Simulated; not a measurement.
Values are calculated unless marked as measured or tabulated.
Ionisation ladder of radium, from Ra to Ra21+. Each ion is in the ground configuration listed by NIST, and IE = E(next ion) - E(this ion). Code: a radial shooting solver on a logarithmic mesh with Libxc functionals. Model: non-relativistic Kohn-Sham, PBE, spin-polarised, spherical densities, point nucleus; open shells are filled with parallel spins first (spin-orbit coupling, left out, can overturn this in heavy ions); relativity is left out, which matters for an element this heavy.

species           configuration  E (hartree)  IE, Delta-SCF (eV)  IE, NIST (eV)    kind  error (eV)
Ra                     [Rn] 7s2  -23098.1747               4.806          5.278    exp.      -0.473
Ra+                    [Rn] 7s1  -23097.9981               9.289         10.147    exp.      -0.858
Ra2+                       [Rn]  -23097.6567              33.117             31  theory      +2.117
Ra3+                   [Hg] 6p5  -23096.4397              42.987             41  theory      +1.987
Ra4+                   [Hg] 6p4  -23094.8600              53.136             53  theory      +0.236
Ra5+                   [Hg] 6p3  -23092.9073              66.729             64  theory      +2.729
Ra6+                   [Hg] 6p2  -23090.4550              77.946             82  theory      -4.054
Ra7+                   [Hg] 6p1  -23087.5905              89.299             97  theory      -7.701
Ra8+                       [Hg]  -23084.3088              115.51            124  theory        -8.5
Ra9+         [Xe] 4f14 5d10 6s1  -23080.0638              129.60            140  theory       -10.4
Ra10+            [Xe] 4f14 5d10  -23075.3012              210.85            205  theory        +5.9
Ra11+             [Xe] 4f14 5d9  -23067.5527              233.23            227  theory        +6.2
Ra12+             [Xe] 4f14 5d8  -23058.9816              256.03            250  theory        +6.0
Ra13+             [Xe] 4f14 5d7  -23049.5726              279.19            274  theory        +5.2
Ra14+             [Xe] 4f14 5d6  -23039.3125              302.67            299  theory        +3.7
Ra15+             [Xe] 4f14 5d5  -23028.1896              333.21            324  theory        +9.2
Ra16+             [Xe] 4f14 5d4  -23015.9445              358.09            356  theory        +2.1
Ra17+             [Xe] 4f14 5d3  -23002.7848              383.31            382  theory        +1.3
Ra18+             [Xe] 4f14 5d2  -22988.6983              408.83            409  theory        -0.2
Ra19+             [Xe] 4f14 5d1  -22973.6741              434.59            435  theory        -0.4
Ra20+                 [Xe] 4f14  -22957.7031              545.87            570  theory       -24.1
Ra21+    [Kr] 4d10 4f14 5s2 5p5  -22937.6430              573.55            600  theory       -26.5

Reference values: NIST Atomic Spectra Database (exp. = measured, semi-emp. = semi-empirical, theory = theoretical value adopted there). Errors are taken from the NIST values before rounding. The ionisation energy per charge of the ion left behind rises most, in proportion, at Ra2+ ([Rn]), from 4.644 to 11.039 eV. Relativity is left out here, which matters for elements this heavy. Open shells are spherical and high-spin; term and fine-structure splittings are not resolved.

Run times: 23 timed runs behind this needed 0.19 to 3.2 s of wall time each (median 0.22 s), on one thread (processor not recorded).
